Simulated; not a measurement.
C3H5BrO, SMILES `C=C(Br)CO`, 10 atoms. Charge 0, multiplicity 1. Correlated methods include outer-core shells of Br, which these sets cover unevenly. Scalar relativity is left out up to krypton. All runs use 4 threads of an Arm Neoverse V2 on a shared host. Correlated methods freeze the cores.

Q: Give the basis size and wall time and peak host memory of each of these runs. RKS ωB97M-V/def2-SVP energy; RKS PBE0-D4/def2-TZVP relaxation (9 steps); RKS ωB97X-V/def2-TZVPP energy; RKS ωB97M-V/def2-QZVPP energy; RHF-CCSD(T)/def2-SVP energy; RHF-CCSD(T)/def2-TZVPP energy; RKS CAM-B3LYP-D4/def2-TZVPP energy; direct RPA on PBE orbitals/def2-TZVPP energy; RKS PBE0-D4/def2-QZVPP energy; RKS HSE06 (plane-wave form)-D4/def2-TZVPP energy; RHF-MP2/def2-QZVPP energy; RKS revPBE-D4/def2-TZVPP energy. (Best estimate.)

A: The calculation gave: Other jobs shared the machine, so times are rough.

```csv
level,job,functions,wall time,peak host memory (GiB)
RKS revPBE-D4/def2-TZVPP,energy,242,2.2 s,0.31
RKS HSE06 (plane-wave form)-D4/def2-TZVPP,energy,242,3.5 s,0.67
RKS CAM-B3LYP-D4/def2-TZVPP,energy,242,3.8 s,0.73
RKS ωB97M-V/def2-SVP,energy,113,5.5 s,0.52
direct RPA on PBE orbitals/def2-TZVPP,energy,242,6 s,0.62
RKS ωB97X-V/def2-TZVPP,energy,242,8 s,0.78
RKS PBE0-D4/def2-QZVPP,energy,467,9 s,1.8
RHF-CCSD(T)/def2-SVP,energy,113,9.5 s,0.61
RKS ωB97M-V/def2-QZVPP,energy,467,22 s,2.1
RHF-MP2/def2-QZVPP,energy,467,28 s,3
RKS PBE0-D4/def2-TZVP,relaxation (9 steps),202,36 s,0.57
RHF-CCSD(T)/def2-TZVPP,energy,242,3.9 min,5.2
```
